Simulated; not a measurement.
Reaction (ligand exchange at the Sc–Cl bond): `C[O][Sc]([OH])[Cl]` + NH₃ → `C[O][Sc]([NH2])[OH]` + HCl

Calculated with an electronic-structure code (gas phase, PBE0-D4/def2-TZVP geometries, no zero-point term in ΔE). CCSD(T)/CBS is the MP2 limit (def2-TZVPP, def2-QZVPP) plus CCSD(T) − MP2 in def2-TZVPP, frozen cores. This one scheme is used for every species. DFT in def2-TZVPP. HSE06 is defined as in plane-wave codes. For Sc outer-core shells are correlated without core-valence functions, which leaves a few kJ/mol of doubt a bond. Scalar relativity is left out up to krypton. One conformer a species, not always the lowest.

(1) Is it downhill or uphill in electronic energy at CCSD(T)/CBS, and by how much? (Best estimate.)

(2) What do these levels give: revPBE-D4, BLYP-D4, PBE0-D4, HSE06-D4, ωB97M-V, revPBE, PBE0, HF/def2-SVP, MP2/def2-SVP, CCSD(T)/def2-TZVPP, MP2/def2-QZVPP, SCS-MP2/def2-QZVPP? (An estimate is asked.)

Largest T1 diagnostic among the species: 0.016.

## Answers

(1) The program gave: Uphill: ΔE = +29.8 kcal/mol.

(2) The calculation gave: revPBE-D4 28.8, BLYP-D4 28.5, PBE0-D4 30.6, HSE06-D4 30.7, ωB97M-V 30.1, revPBE 29.5, PBE0 30.7, HF/def2-SVP 35.3, MP2/def2-SVP 32.3, CCSD(T)/def2-TZVPP 29.6, MP2/def2-QZVPP 30.3, SCS-MP2/def2-QZVPP 30.1 kcal/mol.

From BLYP to BHLYP (50 % exact exchange), in def2-TZVPP and without D4, ΔE moves by +2.8 kcal/mol. In def2-TZVPP, CCSD(T) changes the Hartree–Fock value by −4.9 kcal/mol (the triples alone add −0.2 kcal/mol) and MP2 changes it by −4.3 kcal/mol. At CCSD(T), def2-SVP lies +1.7 kcal/mol from the extrapolated value and def2-TZVPP −0.3 kcal/mol.

Wall-clock times of runs on species here (2 to 11 atoms): CCSD(T)/def2-SVP single point (4 runs), 0.1 to 7.5 s each on 2 to 4 threads, plus one NVIDIA H100 GPU for one of the runs; PBE0-D4/def2-TZVP vibrational analysis (4 runs), 1.5 s to 3.1 min each on 2 to 4 threads, plus one NVIDIA H100 GPU for one of the runs. They ran on AMD EPYC 7R13 or Intel Xeon at 2.8 GHz (where recorded). Some hosts and some GPUs were shared, so the times are rough. The program was a development build.
